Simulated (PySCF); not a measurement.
Cartesian coordinates (Å):
```xyz
5

N      0.7165    -0.1575    -0.4591
C     -0.5177    -0.1281     0.0343
O     -0.3322     1.0643    -0.2353
H      1.4707    -0.0399     0.2391
H     -1.3373    -0.7388     0.4210
```
Charge +1, spin multiplicity 1.

Estimate the HOMO–LUMO gap, total energy and LUMO that PySCF with PBE0-D3(BJ)/def2-TZVP returns for this input.


The HOMO–LUMO gap is 7.07 eV and the total energy is -168.7006 Ha. The LUMO comes out as -9.97 eV.
